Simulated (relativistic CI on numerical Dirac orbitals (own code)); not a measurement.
## Sensitivity of the levels of Ts LXXXV to α and to the nuclear radius

These numbers are calculated, not measured: Dirac-Coulomb-Breit CI, KLI orbitals optimised for each configuration, derivatives by finite differences, unscaled Slater integrals, QED left out (own radial code, finite nucleus).

Configurations in the expansion (outside the closed core [Ar] 3d10): 4s²4p³, 4s²4p²4d, 4s4p⁴, 4s²4p4d², 4s²4p²4f, 4p⁵, 4s4p³4d, 4s²4p4f². Levels of other configurations are missing.

With x = (α/α₀)² − 1 an excitation energy changes as ω = ω₀ + qx; K = 2q/ω₀ is the relative enhancement. Terms are leading LS components, so labels can repeat. The field-shift factor is F = δν/δ⟨r²⟩ for the transition from the lowest level.

Lowest level 4s²4p³ ²P°3/2.

```tsv
Level	ω₀ (cm⁻¹)	q (cm⁻¹)	K	F (GHz/fm²)
4s²4p²4d ²D3/2	2605289	254100	0.195	975
4s²4p²4d ²D5/2	4427217	2.07e+06	0.935	1680
4s²4p²4f ²F°5/2	7144466	2.068e+06	0.579	2460
4s²4p²4f ²F°7/2	7732869	2.59e+06	0.67	2790
4s²4p³ ⁴S°3/2	9930335	1.894e+07	3.82	-53600
4s²4p³ ²D°5/2	10001973	1.889e+07	3.78	-53500
4s²4p³ ²P°1/2	10112435	1.892e+07	3.74	-53500
4s4p⁴ ⁴P5/2	11811596	1.883e+07	3.19	-193000
4s4p⁴ ²S1/2	12058625	1.883e+07	3.12	-188000
4s4p⁴ ²P3/2	12065078	1.88e+07	3.12	-180000
4s²4p²4d ⁴F5/2	12516735	1.917e+07	3.06	-52800
4s²4p²4d ⁴D1/2	12536380	1.919e+07	3.06	-53000
4s²4p²4d ⁴F3/2	12537295	1.918e+07	3.06	-54700
```

At this charge energies of transitions that change n are usually good to better than 1 %, and those within a shell (Δn = 0) to a few per cent.
